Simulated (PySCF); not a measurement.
C3H7Se, charge -1, singlet, at a GFN2-xTB geometry (a state made from the parent by changing its charge) (in this run its highest filled SCF level lies above zero, so its values depend strongly on the basis, on diffuse functions most of all); B3LYP/6-31G* (PySCF).

Here is a job for PySCF.
```python
from pyscf import gto, scf, dft

mol = gto.M(
    atom='''
C    -0.60067683   -1.59992998    1.03991767
C     0.33862796   -0.43063257    0.81747139
C     1.73280627   -0.89550214    0.44438238
Se   -0.38047980    0.76682517   -0.58379443
H    -0.23341993   -2.23811967    1.84917560
H    -0.67734157   -2.19179644    0.12915845
H    -1.59536674   -1.24037462    1.29536292
H     0.38319247    0.18624640    1.72176246
H     2.15529599   -1.51701824    1.23954418
H     1.69574969   -1.47541176   -0.47648536
H     2.38365884   -0.03919325    0.27986375
''',
    basis='6-31g*',
    charge=-1,
    verbose=4,
)

mf = dft.RKS(mol)
mf.xc = 'b3lyp'
mf.grids.level = 2
mf.kernel()
```

It wrote (shortened):

```
PySCF version 2.14.0

[INPUT] verbose = 4
[INPUT] num. atoms = 11
[INPUT] num. electrons = 60
[INPUT] charge = -1
[INPUT] spin (= nelec alpha-beta = 2S) = 0
[INPUT] symmetry False subgroup None
[INPUT] Mole.unit = angstrom
[INPUT] Symbol           X                Y                Z      unit          X                Y                Z       unit  Magmom
[INPUT]  1 C     -0.600676830000  -1.599929980000   1.039917670000 AA   -1.135114698072  -3.023429480681   1.965159588396 Bohr   0.0
[INPUT]  2 C      0.338627960000  -0.430632570000   0.817471390000 AA    0.639914102520  -0.813777617618   1.544797041768 Bohr   0.0
[INPUT]  3 C      1.732806270000  -0.895502140000   0.444382380000 AA    3.274529277229  -1.692253788562   0.839760992782 Bohr   0.0
[INPUT]  4 Se    -0.380479800000   0.766825170000  -0.583794430000 AA   -0.719002617929   1.449089556723  -1.103211585747 Bohr   0.0
[INPUT]  5 H     -0.233419930000  -2.238119670000   1.849175600000 AA   -0.441099739715  -4.229433210302   3.494435440228 Bohr   0.0
[INPUT]  6 H     -0.677341570000  -2.191796440000   0.129158450000 AA   -1.279990060083  -4.141894992397   0.244074097173 Bohr   0.0
[INPUT]  7 H     -1.595366740000  -1.240374620000   1.295362920000 AA   -3.014806206840  -2.343968323661   2.447881150717 Bohr   0.0
[INPUT]  8 H      0.383192470000   0.186246400000   1.721762460000 AA    0.724128821296   0.351954687686   3.253659500957 Bohr   0.0
[INPUT]  9 H      2.155295990000  -1.517018240000   1.239544180000 AA    4.072919138473  -2.866748999570   2.342399019499 Bohr   0.0
[INPUT] 10 H      1.695749690000  -1.475411760000  -0.476485360000 AA    3.204502489916  -2.788124147363  -0.900426832765 Bohr   0.0
[INPUT] 11 H      2.383658840000  -0.039193250000   0.279863750000 AA    4.504462381998  -0.074064508432   0.528865839694 Bohr   0.0

nuclear repulsion = 245.575860529398
number of shells = 44
number of NR pGTOs = 204
number of NR cGTOs = 88
basis = 6-31g*
ecp = {}

******** <class 'pyscf.dft.rks.RKS'> ********
method = RKS
initial guess = minao
damping factor = 0
level_shift factor = 0
DIIS = <class 'pyscf.scf.diis.CDIIS'>
diis_start_cycle = 1
diis_space = 8
diis_damp = 0
SCF conv_tol = 1e-09
SCF conv_tol_grad = None
SCF max_cycles = 50
direct_scf = True
direct_scf_tol = 1e-13
XC library pyscf.dft.libxc version 7.1.2
    S. Lehtola, C. Steigemann, M. J. T. Oliveira, and M. A. L. Marques,  SoftwareX 7, 1–5 (2018)
XC functionals = b3lyp
    P. J. Stephens, F. J. Devlin, C. F. Chabalowski, and M. J. Frisch,  J. Phys. Chem. 98, 11623 (1994)
radial grids:
    Treutler-Ahlrichs [JCP 102, 346 (1995); DOI:10.1063/1.469408] (M4) radial grids

becke partition: Becke, JCP 88, 2547 (1988); DOI:10.1063/1.454033
pruning grids: <function nwchem_prune>
grids dens level: 2
symmetrized grids: False
atomic radii adjust function: <function treutler_atomic_radii_adjust>
small_rho_cutoff = 0
Set gradient conv threshold to 3.16228e-05
Initial guess from minao.
tot grids = 84304
init E= -2519.02138806245
  HOMO = -0.259590154711996  LUMO = -0.0419225024747245  gap/eV = 5.92304
cycle= 1 E= -2519.75008424189  delta_E= -0.729  |g|= 0.515  |ddm|=  2.9
  HOMO = 0.138656119519854  LUMO = 0.272943200457584  gap/eV = 3.65414
cycle= 2 E= -2519.74431621154  delta_E= 0.00577  |g|= 0.597  |ddm|= 2.22
  HOMO = 0.0415383945181684  LUMO = 0.242059761391861  gap/eV = 5.45646
cycle= 3 E= -2519.85196290057  delta_E= -0.108  |g|= 0.0794  |ddm|= 1.09
  HOMO = 0.0333542638683214  LUMO = 0.241611493140105  gap/eV = 5.66697
cycle= 4 E= -2519.85265985522  delta_E= -0.000697  |g|= 0.0227  |ddm|= 0.113
  HOMO = 0.0337614711437191  LUMO = 0.240288039458619  gap/eV = 5.61987
cycle= 5 E= -2519.85276499151  delta_E= -0.000105  |g|= 0.0131  |ddm|= 0.0391
  HOMO = 0.0329401293700208  LUMO = 0.240529038694669  gap/eV = 5.64878
cycle= 6 E= -2519.85280608803  delta_E= -4.11e-05  |g|= 0.000774  |ddm|= 0.0166
  HOMO = 0.0330783963644881  LUMO = 0.240565195160957  gap/eV = 5.64600
cycle= 7 E= -2519.85280620644  delta_E= -1.18e-07  |g|= 0.000352  |ddm|= 0.00151
  HOMO = 0.0330317503138196  LUMO = 0.240557353443428  gap/eV = 5.64706
cycle= 8 E= -2519.85280624207  delta_E= -3.56e-08  |g|= 4.65e-05  |ddm|= 0.000705
  HOMO = 0.0330374633073747  LUMO = 0.240558936013929  gap/eV = 5.64695
cycle= 9 E= -2519.85280624274  delta_E= -6.65e-10  |g|= 8.86e-06  |ddm|= 7.67e-05
  HOMO = 0.0330386414793691  LUMO = 0.240560025676118  gap/eV = 5.64694
Extra cycle  E= -2519.85280624275  delta_E= -1.5e-11  |g|= 8.55e-06  |ddm|= 2.94e-05
converged SCF energy = -2519.85280624275
```
